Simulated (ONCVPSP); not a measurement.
Building the ONCV potential for mendelevium (Wu-Cohen, scalar-relativistic).

The input file (ONCVPSP 4.0.1):

```
# ATOM AND REFERENCE CONFIGURATION
# atsym  z   nc   nv     iexc    psfile
  Md 101.00   13    5  -118130      upf
#
#   n    l    f
    1    0    2.00
    2    0    2.00
    2    1    6.00
    3    0    2.00
    3    1    6.00
    3    2   10.00
    4    0    2.00
    4    1    6.00
    4    2   10.00
    4    3   14.00
    5    0    2.00
    5    1    6.00
    5    2   10.00
    5    3   13.00
    6    0    2.00
    6    1    6.00
    6    2    0.50
    7    0    1.50
#
# PSEUDOPOTENTIAL AND OPTIMIZATION
# lmax
    3
#
#   l,   rc,      ep,       ncon, nbas, qcut
    0    1.85    0.00    5   10    6.20
    1    1.95    0.00    4    7    7.30
    2    2.70    0.00    5    9    3.70
    3    1.05    0.00    4    8   11.00
#
# LOCAL POTENTIAL
# lloc, lpopt,  rc(5),   dvloc0
    4    5    0.70    2.00
#
# VANDERBILT-KLEINMAN-BYLANDER PROJECTORs
# l, nproj, debl
    0    2    1.60
    1    3    1.20
    2    2    3.10
    3    3    1.60
#
# MODEL CORE CHARGE
# icmod, fcfact, rcfact
    3    5.00    1.20
#
# LOG DERIVATIVE ANALYSIS
# epsh1, epsh2, depsh
   -4.00    5.00    0.02
#
# OUTPUT GRID
# rlmax, drl
    6.00    0.01
#
# TEST CONFIGURATIONS
# ncnf
    4
# nvcnf
#   n    l    f
    5
    5    3   13.00
    6    0    2.00
    6    1    6.00
    6    2    0.00
    7    0    2.00
#
    5
    5    3   13.00
    6    0    2.00
    6    1    6.00
    6    2    0.00
    7    0    1.00
#
    5
    5    3   13.00
    6    0    2.00
    6    1    6.00
    6    2    0.00
    7    0    0.00
#
    6
    5    3   13.00
    6    0    2.00
    6    1    6.00
    6    2    0.00
    7    0    0.00
    7    1    1.00
#
```

Command:

```bash
oncvpsp.x < Md.dat > Md.out
```

The program printed (shortened: citation, most of the input echo, consistency checks and plot data are left out):

```
ONCVPSP  (Optimized Norm-Conservinng Vanderbilt PSeudopotential)
scalar-relativistic version 4.0.1

#   n    l    f        energy (Ha)
    1    0    2.00    -5.3904499E+03
    2    0    2.00    -1.0458067E+03
    2    1    6.00    -8.3404376E+02
    3    0    2.00    -2.7155271E+02
    3    1    6.00    -2.1408660E+02
    3    2   10.00    -1.7183431E+02
    4    0    2.00    -7.2719778E+01
    4    1    6.00    -5.4058298E+01
    4    2   10.00    -3.7959335E+01
    4    3   14.00    -2.1781223E+01
    5    0    2.00    -1.6740625E+01
    5    1    6.00    -1.0742505E+01
    5    2   10.00    -5.2041295E+00
    5    3   13.00    -2.0264109E-01
    6    0    2.00    -2.2846964E+00
    6    1    6.00    -9.3449818E-01
    6    2    0.50    -1.8947015E-02
    7    0    1.50    -1.5592106E-01

Reference configufation results
  iterations    35
  all-electron total energy (Ha)   -3.56518445D+04

Begin loop to  construct optimized pseudo wave functions
and semi-local pseudopoentials for all angular momenta

Calculating optimized projector #   1

 for l=   0

    Fraction of norm inside rc  0.929623
    Optimizing pswf for qcut=   6.20 a_B^-1,  ecut=  19.23 Ha
    Residual kinetic energy error=  1.23D-04 Ha

    Energy error per electron        Cutoff
         Ha          eV             Ha
         0.01000     0.27211       13.04
         0.00100     0.02721       16.31
         0.00010     0.00272       20.86
         0.00001     0.00027       81.97

Calculating optimized projector #   2

 for l=   0

    Fraction of norm inside rc  0.043219
    Optimizing pswf for qcut=   6.20 a_B^-1,  ecut=  19.23 Ha
    Residual kinetic energy error=  3.37D-05 Ha

    Energy error per electron        Cutoff
         Ha          eV             Ha
         0.01000     0.27211        9.89
         0.00100     0.02721       14.45
         0.00010     0.00272       17.74
         0.00001     0.00027       27.59

   Wellstate for l =  1  n =  7
     eigenvalue =   0.2655
     asymptotic potential =   0.7655
     half-point radius =  4.4257

   Wellstate for l =  1  n =  8
     eigenvalue =   1.4655
     asymptotic potential =   1.9655
     half-point radius =  4.2126

Calculating optimized projector #   1

 for l=   1

    Fraction of norm inside rc  0.776150
    Optimizing pswf for qcut=   7.29 a_B^-1,  ecut=  26.59 Ha
    Residual kinetic energy error=  5.79D-07 Ha

    Energy error per electron        Cutoff
         Ha          eV             Ha
         0.01000     0.27211       12.67
         0.00100     0.02721       17.53
         0.00010     0.00272       21.03
         0.00001     0.00027       23.51

Calculating optimized projector #   2

 for l=   1

    Fraction of norm inside rc  0.091678
    Optimizing pswf for qcut=   7.29 a_B^-1,  ecut=  26.59 Ha
    Residual kinetic energy error=  5.47D-07 Ha

    Energy error per electron        Cutoff
         Ha          eV             Ha
         0.01000     0.27211        9.60
         0.00100     0.02721       16.25
         0.00010     0.00272       20.37
         0.00001     0.00027       23.39

Calculating optimized projector #   3

 for l=   1

    Fraction of norm inside rc  0.085373
    Optimizing pswf for qcut=   7.29 a_B^-1,  ecut=  26.59 Ha
    Residual kinetic energy error=  2.31D-06 Ha

    Energy error per electron        Cutoff
         Ha          eV             Ha
         0.01000     0.27211       12.35
         0.00100     0.02721       18.04
         0.00010     0.00272       21.88
         0.00001     0.00027       25.14

   Wellstate for l =  2  n =  9
     eigenvalue =   3.0811
     asymptotic potential =   3.5811
     half-point radius =  4.7435

Calculating optimized projector #   1

 for l=   2

    Fraction of norm inside rc  0.285986
    Optimizing pswf for qcut=   3.70 a_B^-1,  ecut=   6.86 Ha
    Residual kinetic energy error=  2.03D-04 Ha

    Energy error per electron        Cutoff
         Ha          eV             Ha
         0.01000     0.27211        3.89
         0.00100     0.02721        5.71
         0.00010     0.00272        7.71
         0.00001     0.00027       29.15

Calculating optimized projector #   2

 for l=   2

    Fraction of norm inside rc  0.192467
    Optimizing pswf for qcut=   3.70 a_B^-1,  ecut=   6.86 Ha
    Residual kinetic energy error=  5.40D-03 Ha

    Energy error per electron        Cutoff
         Ha          eV             Ha
         0.01000     0.27211        6.61
         0.00100     0.02721        8.21
         0.00010     0.00272       16.59
         0.00001     0.00027       36.41

   Wellstate for l =  3  n =  6
     eigenvalue =   1.3974
     asymptotic potential =   1.8974
     half-point radius =  3.0857

   Wellstate for l =  3  n =  7
     eigenvalue =   2.9974
     asymptotic potential =   3.4974
     half-point radius =  3.1697

Calculating optimized projector #   1

 for l=   3

    Fraction of norm inside rc  0.567945
    Optimizing pswf for qcut=  11.00 a_B^-1,  ecut=  60.52 Ha
    Residual kinetic energy error=  1.04D-02 Ha

    Energy error per electron        Cutoff
         Ha          eV             Ha
         0.01000     0.27211       61.09
         0.00100     0.02721      207.36
         0.00010     0.00272      249.04
         0.00001     0.00027      328.68

Calculating optimized projector #   2

 for l=   3

    Fraction of norm inside rc  0.077293
    Optimizing pswf for qcut=  11.00 a_B^-1,  ecut=  60.52 Ha
    Residual kinetic energy error=  2.64D-03 Ha

    Energy error per electron        Cutoff
         Ha          eV             Ha
         0.01000     0.27211       53.11
         0.00100     0.02721       66.08
         0.00010     0.00272      150.47
         0.00001     0.00027      304.17

Calculating optimized projector #   3

 for l=   3

    Fraction of norm inside rc  0.052165
    Optimizing pswf for qcut=  11.00 a_B^-1,  ecut=  60.52 Ha
    Residual kinetic energy error=  3.75D-03 Ha

    Energy error per electron        Cutoff
         Ha          eV             Ha
         0.01000     0.27211       54.89
         0.00100     0.02721       69.26
         0.00010     0.00272      166.67
         0.00001     0.00027      253.33

Construct Vanderbilt / Kleinmman-Bylander projectors

B matrix Hermiticity error, ll=   0
   1   2    2.5525E-04

  Orthonormal projector coefficients  2.7829E+01  2.0357E+00

B matrix Hermiticity error, ll=   1
   1   2    1.4615E-04
   1   3   -3.0646E-04
   2   3    7.4227E-05

  Orthonormal projector coefficients  2.4284E+01  2.6466E+00  5.0485E-01

B matrix Hermiticity error, ll=   2
   1   2    1.0377E-04

  Orthonormal projector coefficients  1.2514E+01  9.4397E-01

B matrix Hermiticity error, ll=   3
   1   2    3.9778E-04
   1   3   -7.2252E-04
   2   3    1.5350E-04

  Orthonormal projector coefficients -1.8560E+02 -2.1088E+01  1.4765E+01

Model core correction analysis
  based on d2Exc/dn_idn_j

d2excae - all-electron derivatives

   -1.514659D-02   -1.400565D-02   -1.007919D-02   -2.032379D-03
   -1.712109D-03
   -1.400556D-02   -2.056202D-02   -1.593085D-02   -2.150115D-03
   -1.075718D-03
   -1.007906D-02   -1.593079D-02   -1.861785D-02   -5.324286D-03
   -3.459997D-03
   -2.032204D-03   -2.150105D-03   -5.324101D-03   -1.868590D-02
   -2.223934D-02
   -1.711509D-03   -1.075561D-03   -3.458759D-03   -2.222598D-02
   -3.119965D-02

d2excps - pseudofunction derivatives with no core correction

   -2.612510D-02   -2.061633D-02   -1.292866D-02   -2.205983D-03
   -2.176783D-03
   -2.061633D-02   -2.268559D-02   -1.742780D-02   -2.414363D-03
   -1.218051D-03
   -1.292858D-02   -1.742779D-02   -1.940099D-02   -5.474021D-03
   -3.547585D-03
   -2.205812D-03   -2.414362D-03   -5.473840D-03   -1.870805D-02
   -2.224988D-02
   -2.176197D-03   -1.217906D-03   -3.546346D-03   -2.223650D-02
   -3.120811D-02

rms 2nd derivative error    3.062733E-03

rmatch, rhocmatch    0.8709   24.0908

Teter function model core charge with specified parameters

d2excps - pseudofunction derivatives with core correction

   -1.948460D-02   -1.720829D-02   -1.187589D-02   -2.164206D-03
   -1.913167D-03
   -1.720822D-02   -2.056658D-02   -1.661345D-02   -2.376974D-03
   -1.069765D-03
   -1.187578D-02   -1.661341D-02   -1.903842D-02   -5.454766D-03
   -3.496967D-03
   -2.164034D-03   -2.376970D-03   -5.454584D-03   -1.870683D-02
   -2.224794D-02
   -1.912570D-03   -1.069609D-03   -3.495726D-03   -2.223457D-02
   -3.119717D-02

rms 2nd derivative error    1.373367E-03

Pseudoatom total energy -182.468177

Diagnostic tests using Vanderbilt-Kleinman-Bylander pseudopotentials
  1 or more projectors used as specified by nproj input data

   l    rcore       rmatch      e in        delta e   norm test  slope test

   0   1.8506201   1.9068089  -2.2846964  -0.0000008   1.0001897   1.0001839
   0   1.8506201   1.9068089  -0.1559211   0.0000025   1.0000418   1.0000384

   1   1.9529859   2.0122828  -0.9344982  -0.0000024   1.0001278   1.0001390
   1   1.9529859   2.0122828   0.2655018   0.0000044   1.0003064   1.0003064
   1   1.9529859   2.0122828   1.4655018   0.0000288   1.0003593   1.0003593

   2   2.7138638   2.7962625  -0.0189470   0.0000005   1.0000152   1.0000189
   2   2.7138638   2.7962625   3.0810530   0.0000255   1.0001563   1.0001563

   3   1.0546469   1.0866683  -0.2026411  -0.0000558   1.0003126   1.0001182
   3   1.0546469   1.0866683   1.3973589  -0.0002915   1.0007164   1.0007164
   3   1.0546469   1.0866683   2.9973589  -0.0004469   1.0008535   1.0008535

 Testing for bound ghosts
   n   l    E NL Schr. Eq   E Basis Diag.   E Cutoff

       0                      -37.482412    131.22  WARNING - GHOST(-)
   1   0       -2.284697       -2.284695    131.22
   2   0       -0.155919       -0.097087    131.22

       1                      -17.560219     79.47  WARNING - GHOST(-)
   2   1       -0.934501       -0.934451     79.47

       2                       -5.473428     60.03  WARNING - GHOST(-)
   3   2       -0.018946       -0.007742     60.03

   4   3       -0.202697       -0.189379    443.37

 Testing for highly-localized positive-energy ghosts
       l    <radius>/rc     E Basis Diag.   E Cutoff

       0        0.727638        1.856596    131.22  WARNING - GHOST(+)

       3        0.508838        4.345611    443.37  WARNING - GHOST(+)

       3        0.825437       46.136330    443.37  WARNING - GHOST(+)

Test configuration 0

   n   l     f        eae           eps        diff
   1   0  2.0000-5390.44990153
   2   0  2.0000-1045.80668623
   2   1  6.0000 -834.04375608
   3   0  2.0000 -271.55270947
   3   1  6.0000 -214.08659508
   3   2 10.0000 -171.83431133
   4   0  2.0000  -72.71977831
   4   1  6.0000  -54.05829825
   4   2 10.0000  -37.95933519
   4   3 14.0000  -21.78122344
   5   0  2.0000  -16.74062473
   5   1  6.0000  -10.74250488
   5   2 10.0000   -5.20412950
   5   3 13.0000   -0.20264109   -0.20269692   -5.58D-05
   6   0  2.0000   -2.28469636   -2.28469717   -8.07D-07
   6   1  6.0000   -0.93449818   -0.93450062   -2.44D-06
   6   2  0.5000   -0.01894702   -0.01894648    5.38D-07
   7   0  1.5000   -0.15592106   -0.15591851    2.55D-06

    Total energies and differences
      AE_ref= -3.56518445D+04  AE_tst= -3.56518445D+04  dif=  0.00D+00
      PS_ref= -1.82468177D+02  PS_tst= -1.82468177D+02  dif= -8.53D-14
      PSP excitation error=  8.53D-14

Test configuration 1

   n   l     f        eae           eps        diff
   1   0  2.0000-5390.44405239
   2   0  2.0000-1045.80148431
   2   1  6.0000 -834.03856144
   3   0  2.0000 -271.54747624
   3   1  6.0000 -214.08136015
   3   2 10.0000 -171.82912046
   4   0  2.0000  -72.71454636
   4   1  6.0000  -54.05307996
   4   2 10.0000  -37.95413474
   4   3 14.0000  -21.77601073
   5   0  2.0000  -16.73555036
   5   1  6.0000  -10.73750558
   5   2 10.0000   -5.19931865
   5   3 13.0000   -0.19810093   -0.19790103    2.00D-04
   6   0  2.0000   -2.28060170   -2.28052675    7.50D-05
   6   1  6.0000   -0.92978437   -0.92992211   -1.38D-04
   7   0  2.0000   -0.15111812   -0.15112328   -5.15D-06

    Total energies and differences
      AE_ref= -3.56518445D+04  AE_tst= -3.56519130D+04  dif= -6.85D-02
      PS_ref= -1.82468177D+02  PS_tst= -1.82536736D+02  dif= -6.86D-02
      PSP excitation error=  8.03D-05

Test configuration 2

psatom: WARNING lschvkbb convergence error n,l,iter=   3   2   3
ea(ii),et,emin,emax -1.894648E-02 -2.084113E-02 -2.084113E-02 -2.084113E-02
run_config: WARNING for fully non-local PS atom, stg. 1
 WARNING no output for configuration 3

Test configuration 3

psatom: WARNING lschvkbb convergence error n,l,iter=   3   2   3
ea(ii),et,emin,emax -1.894648E-02 -2.084113E-02 -2.084113E-02 -2.084113E-02
run_config: WARNING for fully non-local PS atom, stg. 1
 WARNING no output for configuration 4

Test configuration 4

psatom: WARNING lschvkbb convergence error n,l,iter=   3   2   3
ea(ii),et,emin,emax -1.894648E-02 -2.084113E-02 -2.084113E-02 -2.084113E-02
run_config: WARNING for fully non-local PS atom, stg. 1
 WARNING no output for configuration 5
```

Note: ghosts flagged at negative energy: s at -1019.9 eV, p at -477.8 eV, d at -148.9 eV; GHOST(+) flagged for s at 50.5 eV, f at 118.3 eV. A true bound ghost makes a file unfit for plane-wave use.

The run took about 8.2 s on one core of a shared server CPU.
